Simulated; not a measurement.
Task: The mean radii <r> (bohr) of the occupied orbitals of an atom or ion are listed with their occupations. Calculated with a radial shooting solver on a logarithmic mesh with Libxc functionals: non-relativistic Kohn-Sham, PW91, spin-polarised, spherical densities, point nucleus.

| orbital | occ. | <r> |
|---|---|---|
| 1s up | 1 | 0.01527 |
| 1s down | 1 | 0.01527 |
| 2s up | 1 | 0.06371 |
| 2s down | 1 | 0.06371 |
| 2p up | 3 | 0.05368 |
| 2p down | 3 | 0.05368 |
| 3s up | 1 | 0.1577 |
| 3s down | 1 | 0.1577 |
| 3p up | 3 | 0.1493 |
| 3p down | 3 | 0.1493 |
| 3d up | 5 | 0.1289 |
| 3d down | 5 | 0.1289 |
| 4s up | 1 | 0.3322 |
| 4s down | 1 | 0.3321 |
| 4p up | 3 | 0.3303 |
| 4p down | 3 | 0.3303 |
| 4d up | 5 | 0.3238 |
| 4d down | 5 | 0.3238 |
| 4f up | 7 | 0.3056 |
| 4f down | 7 | 0.3056 |
| 5s up | 1 | 0.6726 |
| 5s down | 1 | 0.6720 |
| 5p up | 3 | 0.6968 |
| 5p down | 3 | 0.6962 |
| 5d up | 5 | 0.7615 |
| 5d down | 5 | 0.7611 |
| 6s up | 1 | 1.537 |
| 6s down | 1 | 1.548 |
| 6p up | 3 | 1.743 |
| 6p down | 3 | 1.761 |
| 5f up | 7 | 1.048 |
| 5f down | 4 | 1.061 |
| 7s up | 1 | 4.625 |
| 7s down | 1 | 4.673 |

Name the element and its charge. Open shells, if any, are filled with parallel spins first.

Result: Z = 99, einsteinium, charge 0: Es in [Rn] 5f11 7s2. The 1s radius gives Z: for a bare nucleus <r> = 1.5/Z, 0.01515 bohr for Z = 99, and screening makes it slightly larger (0.01527 here). The occupations add up to 99, and the charge is Z minus that.

Timing: the run behind this needed 0.3 s on one thread (processor not recorded).
